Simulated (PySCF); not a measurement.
Calculation: TPSSh-D3(BJ)/def2-TZVP // CAM-B3LYP-D3(BJ)/def2-TZVP run with PySCF 2.14.0. All species are isolated molecules in the gas phase. One relaxed conformer stands for a flexible species; it need not be the lowest. 

Reference species (SMILES): `[H]/B=C/N=C` (neutral, multiplicity 1).

* **HOMO–LUMO gap**: 3.56 eV
* **HOMO**: -5.83 eV

Changed species: `BNC#C`.

Problem. Predict the effect on the HOMO–LUMO gap and HOMO.

Solution. the HOMO–LUMO gap rises by 1.99 eV, to 5.55 eV; the HOMO decreases by 0.76 eV, to -6.59 eV.
